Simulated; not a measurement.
## A small benchmark: atomisation enthalpy at 298 K

8 molecules with oxygen; the atomisation enthalpy at 298 K in kJ/mol, computed less measured. Shapes, held fixed at every level: PBE0-D4/def2-TZVP. Flexible molecules stand in one conformer, not always the lowest. Thermal terms are harmonic and unscaled (PBE0-D4/def2-TZVP); the spin-orbit lowering of the free atoms is taken from their spectra. Programs: an electronic-structure code. Measured values: Active Thermochemical Tables, CRC Handbook of Chemistry and Physics.

Levels: A = HF/def2-SVP; B = r2SCAN-D4/def2-TZVPP; C = wB97X-V/def2-TZVPP; D = MP2/def2-SVP.

| molecule | from tabulated heats | A | B | C | D |
| --- | --- | --- | --- | --- | --- |
| C2H4O (oxirane) | 2608 | -776 | +7 | +4 | -98 |
| C3H6O2 (methyl acetate) | 4370 | -1242 | +14 | 0 | -134 |
| C4H6O (vinyl ether) | 4438 | -1221 | +14 | -11 | -145 |
| C3H4F4O (2,2,3,3-tetrafluoro-1-propanol) | 4651 | -1428 | +34 | +25 | -82 |
| C3H8O2 (1,2-propanediol) | 4823 | -1374 | -5 | -7 | -194 |
| C4H7NO (2-methyloxazoline) | 5246 | -1528 | +9 | +12 | -183 |
| C5H8O (cyclopentanone) | 5770 | -1493 | +22 | +11 | -147 |
| C5H8O2 (methyl crotonate) | 6169 | -1691 | +28 | -2 | -168 |

(1) Sum up the errors.

Results:

(1) 
```json
{"level": "HF/def2-SVP", "kind": "Hartree–Fock", "mean error": "-1344.1", "mean absolute error": "1344.1", "worst case": "C5H8O2"}
{"level": "r2SCAN-D4/def2-TZVPP", "kind": "meta-GGA", "mean error": "+15.4", "mean absolute error": "16.6", "worst case": "C3H4F4O"}
{"level": "wB97X-V/def2-TZVPP", "kind": "range-separated hybrid", "mean error": "+4.0", "mean absolute error": "9.0", "worst case": "C3H4F4O"}
{"level": "MP2/def2-SVP", "kind": "perturbation theory", "mean error": "-143.9", "mean absolute error": "143.9", "worst case": "C3H8O2"}
```

On this set wB97X-V/def2-TZVPP has the smallest mean absolute error and HF/def2-SVP the largest. HF/def2-SVP is too low in 8 of 8; r2SCAN-D4/def2-TZVPP is too high in 7 of 8; MP2/def2-SVP is too low in 8 of 8. The heats of C3H4F4O come from older tables and can be uncertain by 10 kJ/mol or more. For HF/def2-SVP the error grows with the size of the molecule. Hartree–Fock lacks correlation and underbinds. Correlated wave functions converge slowly with the basis. The set is small.

Run times: 32 timed runs behind this (inputs of 7 to 15 atoms) took 0.55 s to 4.4 min of wall time each (median 6 s), on 2 to 4 threads of various AMD EPYC, Arm Neoverse and Intel Xeon processors (where recorded), plus one NVIDIA H100 GPU for 8 of the runs. Among them: r2SCAN-D4/def2-TZVPP single point (8 runs), 1.4 to 6.5 s each on 2 to 4 threads, plus one NVIDIA H100 GPU for 2 of the runs; PBE0-D4/def2-TZVP vibrational analysis (8 runs), 15 s to 4.4 min each on 2 to 4 threads, plus one NVIDIA H100 GPU for 2 of the runs. The times give a sense of scale, and aren't a controlled comparison. Some hosts and some GPUs were shared, so the times are rough. The program was a development build.
